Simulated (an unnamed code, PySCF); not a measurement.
C₃H₈Cl₂GaN, singlet, geometry from GFN2-xTB (such geometries of metal compounds can be far from the true shape), with bond 8-5 at 1.8 times its length. Base run: CASSCF(2,2)/STO-3G (PySCF).

PySCF was given this input:
```python
from pyscf import gto, scf, mcscf
import numpy

mol = gto.M(
    atom='''
Ga    0.40843083   -0.19773367    0.24445906
Cl    1.55733728    1.42970668    0.89186655
Cl    1.25771279   -2.11263699    0.30399200
N    -1.42325483    0.02384233   -0.10654462
C    -2.18851313   -1.06595353   -0.69589713
C    -1.90165983    1.35736294   -0.43187646
C    -1.63169435    1.79125800   -1.87262314
H    -2.30114629   -0.96389972   -2.66136044
H    -3.20506798   -1.05488496   -0.28936258
H    -1.71940310   -2.01454588   -0.42468251
H    -2.97828085    1.39530473   -0.22802848
H    -1.40124889    2.05911297    0.24680905
H    -2.16892158    1.16662651   -2.58227757
H    -1.93981742    2.82350870   -2.01786116
H    -0.55939243    1.71079349   -2.07640927
''',
    basis='sto-3g',
    verbose=4,
)

mf = scf.RHF(mol)
mf.kernel()
mc = mcscf.CASSCF(mf, 2, 2)
mc.fix_spin_(ss=0.0)
mc.kernel()
occ = numpy.linalg.eigvalsh(mc.fcisolver.make_rdm1(mc.ci, mc.ncas, mc.nelecas))[::-1]
ss = mc.fcisolver.spin_square(mc.ci, mc.ncas, mc.nelecas)[0]
print('natural occupations', occ.round(4), ' <S^2>', round(ss, 4))
```

Programs used: unnamed code, PySCF; a row that names a program was run with it.

Each row names what was changed in the base input (with any setting that the change needs).

```
change                                                ΔE vs base (kcal/mol)  natural occupations  <S^2> of the state        outcome
----------------------------------------------------  ---------------------  -------------------  ------------------  -------------
base                                                                  0.000            1.72 0.28                0.00      converged
active space = 6 electrons, 5 orbitals                                    -                    -                   -  not converged
solver = newton                                                       0.000            1.72 0.28                0.00      converged
code = unnamed; correction = SC-NEVPT2, all electrons                    ___                    -                   -      converged
code = unnamed                                                         0.020                    -                   -      converged
active space = 2 electrons, 4 orbitals                               -0.002  1.72 0.28 0.00 0.00                0.00      converged
state_average = 2 states                                                ___                    -                   -      converged
orbitals = fixed (CASCI)                                              51.96            1.99 0.01                0.00      converged
active space = 10 electrons, 8 orbitals                                   -                    -                   -  not converged
fix_spin_ = off                                                       0.000            1.72 0.28                0.00      converged
active space = 8 electrons, 8 orbitals                                    -                    -                   -  not converged
```

Q: Some entries are withheld; supply them.

A: 
- code = unnamed; correction = SC-NEVPT2, all electrons, ΔE vs base (kcal/mol): -161.0
- state_average = 2 states, ΔE vs base (kcal/mol): 70.5

Active orbitals are taken around the Fermi level unless the row says otherwise; CASSCF can end in different local minima, and two programs can end on different orbitals. State-averaged rows give the lowest state.
